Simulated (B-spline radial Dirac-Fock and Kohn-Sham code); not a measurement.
**M3 emission of No²⁺**

System: No²⁺, 1s2 2s2 2p6 3s2 3p6 3d10 4s2 4p6 4d10 4f14 5s2 5p6 5d10 5f14 6s2 6p6, inside a Watson sphere of charge -2 and radius 2.4 Å (a model of the Madelung potential; inside it an electron's potential energy is raised by 12.0 eV).

Input file task.json (cfg lists n, l and occupation; rrms is the nuclear radius in fm):

```json
{"items": [{
  "Z": 102,
  "q": 2,
  "cfg": [[1, 0, 2], [2, 0, 2], [2, 1, 6], [3, 0, 2], [3, 1, 6], [3, 2, 10], [4, 0, 2], [4, 1, 6], [4, 2, 10], [4, 3, 14], [5, 0, 2], [5, 1, 6], [5, 2, 10], [5, 3, 14], [6, 0, 2], [6, 1, 6]],
  "A": 259,
  "rrms": 5.8989,
  "watson": [-2, 2.4],
  "do": ["binding", "quiet", "decay"],
  "holes": ["K", "L1", "L2", "L3", "M1", "M2", "M3", "M4", "M5", "N1", "N2", "N3", "N4", "N5", "N6", "N7"]
}]}
```

Command: `python xray_run.py task.json out`

Method: independent-particle radiative and Coulomb Auger rates from relativistic LDA hole-state orbitals, with Dirac-Fock energies. Computed with a radial B-spline solver.

| line | multipole | energy (eV) | width (meV) | share (%) |
| --- | --- | --- | --- | --- |
| M3-M4 | E1 | 681.4 | 0.199 | 0.0767 |
| M3-M5 | E1 | 967.0 | 5.55 | 2.14 |
| M3-N1 | E1 | 3608.8 | 42.1 | 16.2 |
| M3-N2 | E2 | 3816.9 | 0.161 | 0.0620 |
| M3-N3 | E2 | 4238.3 | 0.139 | 0.0536 |
| M3-N4 | E1 | 4563.2 | 18.8 | 7.25 |
| Mγ | E1 | 4637.2 | 137 | 52.8 |
| M3-N6 | E2 | 5066.3 | 0.427 | 0.164 |
| M3-N7 | E2 | 5086.5 | 2.54 | 0.979 |
| M3-O1 | E1 | 5218.0 | 11.4 | 4.38 |
| M3-O3 | E2 | 5414.9 | 0.0424 | 0.0163 |
| M3-O4 | E1 | 5544.8 | 4.57 | 1.76 |
| M3-O5 | E1 | 5561.0 | 34.1 | 13.1 |
| M3-P1 | E1 | 5643.7 | 2.25 | 0.867 |
| M3-O7 | E2 | 5707.9 | 0.233 | 0.0895 |

The listed lines hold 100.0 % of the radiative rate. The radiative width is 0.260 eV in the length form and 0.259 eV in the velocity form; the two differ because the transition energies are not eigenvalue differences of the potential that gave the orbitals.
